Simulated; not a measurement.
Values are calculated unless marked as measured or tabulated.
Question: These are the eigenvalues of the occupied orbitals of an atom or ion with whole-number occupations (hartree). Level of theory: scalar-relativistic Kohn-Sham, LDA (Slater exchange, Perdew-Wang correlation), spin-polarised, spherical densities, finite nucleus; Fermi nuclear charge, rms radius of each element as measured or else 0.836 A^(1/3) + 0.57 fm (a radial shooting solver on a logarithmic mesh with Libxc functionals).

| orbital | eigenvalue |
|---|---|
| 1s | -7056.174 |
| 2s | -1436.199 |
| 2p | -1079.780 |
| 3s | -384.6432 |
| 3p | -289.5659 |
| 3d | -231.6966 |
| 4s | -109.5851 |
| 4p | -78.81904 |
| 4d | -56.81825 |
| 4f | -36.37309 |
| 5s | -28.26134 |
| 5p | -17.99340 |
| 5d | -9.98571 |
| 6s | -5.00332 |
| 5f | -2.67248 |
| 6p | -2.26004 |
| 7s | -0.35095 |
| 6d | -0.30615 |

Which element is it, and in what charge state? The configuration may be excited. Open shells, if any, are filled with parallel spins first.

Answer: Z = 112, copernicium, charge 0: Cn in [Rn] 5f14 6d10 7s2. The list shows which subshells hold electrons but not how many an open one holds; the 1s level, -7056.2 hartree, gives Z - s = 118.8 by -(Z - s)^2/2, which with screening and relativity narrows Z to a few neighbours, and the depths of the outer levels then fix element, charge and occupations together.

Run time: the calculation behind this needed 0.51 s on one thread (processor not recorded).
